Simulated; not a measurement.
Compare A (`C=[N][AlH][SiH3]`) with its isomer B (`[AlH2]/[N]=C\[SiH3]`).

Computed with an electronic-structure code on PBE0-D4/def2-TZVP structures; ΔE is electronic, products minus reactants. CCSD(T)/CBS is the MP2 limit (def2-TZVPP, def2-QZVPP) plus CCSD(T) − MP2 in def2-TZVPP, frozen cores. DFT in def2-TZVPP. One conformer a species, not always the lowest.

(1) Which is lower in electronic energy at CCSD(T)/CBS, and by how much? (Best estimate.)

(2) Give E(B) − E(A) in kJ/mol with CCSD(T)/def2-TZVPP, CCSD/def2-TZVPP, r2SCAN-D4, ωB97M-V, LDA (SPW92), B2PLYP, MP2/def2-TZVPP. (Estimate.)

(3) Does the order hold for the free energy at 298.15 K (harmonic terms from PBE0-D4)? (Estimate.)

Largest T1 diagnostic: 0.015.

## Answers

(1) The program gave: A, by 21.5 kJ/mol.

(2) The program gave: CCSD(T)/def2-TZVPP 23.0, CCSD/def2-TZVPP 23.3, r2SCAN-D4 25.2, ωB97M-V 16.4, LDA (SPW92) 28.2, B2PLYP 19.8, MP2/def2-TZVPP 17.0. None reverses the order clearly.

(3) The program gave: Yes: G(B) − G(A) = +16.0 kJ/mol, for one conformer each. Modes under 60 cm⁻¹, often nearly free rotors, make the harmonic entropy too high.

Leaving LDA and LC-ωPBE aside and taking each functional with its dispersion term where it has one, the values, not all of them listed here, spread over 14.0 kJ/mol, from ωB97M-V to HSE06-D4. LDA lies −3.7 kJ/mol from PBE without D4.

Wall-clock times of runs on species here (10 atoms): LC-wPBE/def2-TZVPP single point (2 runs), 2.7 to 3.8 s each; B97M-V/def2-TZVPP single point (2 runs), 9 to 14 s each; MP2/def2-QZVPP single point (2 runs), 20 to 27 s each; PBE0-D4/def2-TZVP relaxation (2 runs), 1.7 to 3.9 min each. They ran on 2 threads of Arm Neoverse V1 or Intel Xeon 6975P-C. The hosts were shared with other jobs. The program was a development build.
